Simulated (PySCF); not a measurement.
Highest harmonic wavenumber (cm⁻¹) of eight silicon and germanium compounds: PBE-D3(BJ) beside PBE0-D3(BJ), computed with PySCF for isolated molecules in the bases named; differences from unrounded values. The eight are the first of their class met in an unordered collection, after screening for sound electronic states; none was chosen by its value. Each level has its own optimised geometry.

```json
[
 {"molecule": "Ge(OH)2(SH)2 (GeH4O2S2), SMILES [OH][Ge]([OH])([SH])[SH]", "basis": "def2-SVP", "PBE0-D3(BJ)": "3888", "PBE-D3(BJ)": "3710", "difference": "-178"},
 {"molecule": "CH4ClNOSi2, SMILES [Si@H]1(Cl)OC=N[SiH2]1", "basis": "def2-SVP", "PBE0-D3(BJ)": "3145", "PBE-D3(BJ)": "3042", "difference": "-104"},
 {"molecule": "Ge(H)(Me)2(OH) (C₂H₈GeO), SMILES [GeH]([CH3])([CH3])[OH]", "basis": "def2-SVP", "PBE0-D3(BJ)": "3912", "PBE-D3(BJ)": "3734", "difference": "-179"},
 {"molecule": "FH₆NOSi₂, SMILES F[SiH2]O[SiH2]N", "basis": "def2-SVP", "PBE0-D3(BJ)": "3718", "PBE-D3(BJ)": "3590", "difference": "-128"},
 {"molecule": "FH₅OSi₃, SMILES [SiH2]1[SiH]([SiH2]O1)F", "basis": "def2-SVP", "PBE0-D3(BJ)": "2243", "PBE-D3(BJ)": "2166", "difference": "-77"},
 {"molecule": "Si(Me)(OH)(NH2)2 (CH₈N₂OSi), SMILES N[Si](C)(N)O", "basis": "def2-SVP", "PBE0-D3(BJ)": "3925", "PBE-D3(BJ)": "3751", "difference": "-175"},
 {"molecule": "C2H6F2Si, SMILES C[Si@H](F)CF", "basis": "def2-SVP", "PBE0-D3(BJ)": "3169", "PBE-D3(BJ)": "3082", "difference": "-88"},
 {"molecule": "C3H5NOSi, SMILES O[Si@@H]1C=CC=N1", "basis": "def2-SVP", "PBE0-D3(BJ)": "3932", "PBE-D3(BJ)": "3764", "difference": "-168"}
]
```

PBE-D3(BJ) lies below PBE0-D3(BJ) in 8 and above it in 0 of the eight; the mean signed difference is -137 and the largest -179 cm⁻¹.
